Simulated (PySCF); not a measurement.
Start geometry of Rh(C5H4NH2)(CO)2, `N[c-]12->[Rh+]345(<-[C-]#[O+])(<-[C-]#[O+])<-[cH]([cH]->3[cH]->41)[cH]->52` from GFN2-xTB (Å):
```
atom  x, y, z in Å
Rh1    0.171   -0.488   -1.068
C2    -0.277    0.798    0.946
N3    -0.822    2.073    1.131
C4    -0.964   -0.374    0.783
C5    -0.211   -1.531    0.804
C6     1.113   -0.998    0.749
C7     1.116    0.416    0.912
H8    -0.064    2.793    1.460
H9    -1.695    2.162    1.600
H10   -2.139   -0.411    1.002
H11   -0.527   -2.551    0.980
H12    2.035   -1.602    0.917
H13    1.855    1.084    1.072
C14    1.260   -0.876   -2.386
O15    2.009   -1.178   -3.267
C16   -1.085    0.196   -2.354
O17   -1.805    0.486   -3.220
```

Question: What comes out of this run: PBE0-D3(BJ)/def2-SVP geometry optimisation, gas phase, def2 core potentials past Kr in PySCF 2.14.0?

Answer: 
```
atom  x, y, z in Å
Rh1    0.253   -0.348   -1.026
C2    -0.508    0.707    0.961
N3    -1.358    1.773    1.050
C4    -0.928   -0.680    0.885
C5     0.224   -1.499    0.907
C6     1.359   -0.625    0.854
C7     0.909    0.734    0.944
H8    -0.963    2.681    1.243
H9    -2.285    1.613    1.414
H10   -1.963   -1.020    0.903
H11    0.243   -2.586    0.923
H12    2.401   -0.940    0.868
H13    1.537    1.621    0.995
C14    1.461   -0.915   -2.303
O15    2.219   -1.272   -3.087
C16   -0.939    0.208   -2.335
O17   -1.691    0.546   -3.133
```

The energy falls by 1.393 eV over 26 energy and gradient evaluations, the largest force component goes from 0.1459 to 2.5e-04 Eh/bohr, and the atoms move by 0.262 Å rms after alignment. The bond that changes most is C4–H10 (ends: carbon bonded to 2 C, Rh and H; hydrogen on carbon), which shortens by 0.106 Å. Bonds longer at the end by more than 0.005 Å: 10 of 21; shorter: 10. Among the angles that change most is C4–Rh1–C14, from 167.4° to 151.3°. Among the dihedrals that turn most is C14–Rh1–C2–C4, from -157° to -126°. Rotational constants go from 1371, 820.1, 629.6 to 1358, 857.8, 619.8 MHz. The orientation of the end geometry is arbitrary; only internal coordinates are fixed.

The run used 201 basis functions and 202 SCF cycles in all. On one thread of an Arm Neoverse V1, shared host with 32 logical CPUs at a one-minute load of 12, this took 12 min and 0.97 GiB of memory at its peak.

PBE0-D3(BJ)/def2-SVP frequencies: not computed here.
